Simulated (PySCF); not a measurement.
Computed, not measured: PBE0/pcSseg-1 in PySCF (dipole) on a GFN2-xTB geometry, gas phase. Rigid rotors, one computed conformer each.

Species:
1. `[CH3:1][O:2][CH2:3][C@@:4]1([C:5]#[N:6])[CH2:7][C@H:8]([F:9])[O:10]1` with C1–O2–C3–C4 -171°, O2–C3–C4–C5 -168°
2. `[CH3:1][C:2]1=[CH:3][CH2:4][P:5]([CH2:6][C:7]([F:8])([F:9])[F:10])[CH2:11]1` with C4–P5–C6–C7 -178°, C2–C3–C4–P5 15°, C3–C4–P5–C6 79°, C4–P5–C11–C2 19°, C1–C2–C11–P5 167°
3. `[CH3:1][O:2][Si@@:3]([NH2:4])([OH:5])[n:6]1[cH:7][cH:8][cH:9][cH:10]1` with C1–O2–Si3–N4 -176°, O2–Si3–N4–H -76° and 57°, O2–Si3–O5–H -173°, O2–Si3–N6–C7 -127°
4. `[CH2:1]=[CH:2][P:3]([CH2:4][C:5]([F:6])([F:7])[F:8])[CH:9]1[CH2:10][CH2:11]1` with C1–C2–P3–C4 136°, C2–P3–C4–C5 -78°, C2–P3–C9–C10 101°
5. `[CH2:1]=[CH:2][C@@H:3]1[CH2:4][CH2:5][N:6]([CH2:7][CH3:8])[NH:9]1` with C1–C2–C3–C4 -120°, C5–N6–C7–C8 -178°, C2–C3–C4–C5 -121°, C3–C4–C5–N6 -21°, C4–C5–N6–C7 -87°, C5–N6–N9–C3 -34°

Rotational constants (MHz) and dipole components (D):

| set | A | B | C | μa | μb | μc |
| --- | --- | --- | --- | --- | --- | --- |
| P | 1826 | 846.0 | 781.9 | 1.36 | 0.42 | 0.21 |
| Q | 1683 | 589.5 | 523.4 | 3.05 | 0.07 | 1.28 |
| R | 1477 | 607.5 | 486.6 | 2.68 | 0.16 | 1.60 |
| S | 1787 | 1026 | 729.4 | 4.75 | 1.99 | 1.51 |
| T | 3004 | 1035 | 864.9 | 0.94 | 1.27 | 0.58 |

Task: Match each set to its species.

Result: P = 3, Q = 2, R = 4, S = 1, T = 5.

- 1 (set S): mass 145.1 u, 10 heavy atoms, longest extent 6.7 Å, C1, asymmetric top, Ia, Ib, Ic = 282.9, 492.5, 692.8 u·Å².
- 2 (set Q): mass 182.0 u, 11 heavy atoms, longest extent 7.1 Å, C1, asymmetric top, Ia, Ib, Ic = 300.2, 857.2, 965.6 u·Å².
- 3 (set P): mass 158.1 u, 10 heavy atoms, longest extent 7.1 Å, C1, asymmetric top, Ia, Ib, Ic = 276.8, 597.4, 646.4 u·Å².
- 4 (set R): mass 182.0 u, 11 heavy atoms, longest extent 7.3 Å, C1, asymmetric top, Ia, Ib, Ic = 342.2, 831.9, 1038.7 u·Å².
- 5 (set T): mass 126.1 u, 9 heavy atoms, longest extent 7.8 Å, C1, asymmetric top, Ia, Ib, Ic = 168.2, 488.2, 584.3 u·Å².

Each constant is 505379 MHz·u·Å² over a principal moment. Point groups hold within 0.08 Å; constants that symmetry makes equal can differ a little in the computed geometry, and forbidden dipole components can keep a residue. No structure here is proved a minimum.

Run times: 5 timed runs behind this (PBE0/pcSseg-1 NMR shielding; inputs of 18 to 23 atoms) took 29 s to 2.2 min of wall time each (median 75 s), on one thread of Arm Neoverse N1 or Arm Neoverse V2 (where recorded). Some hosts were shared, so the times are rough.
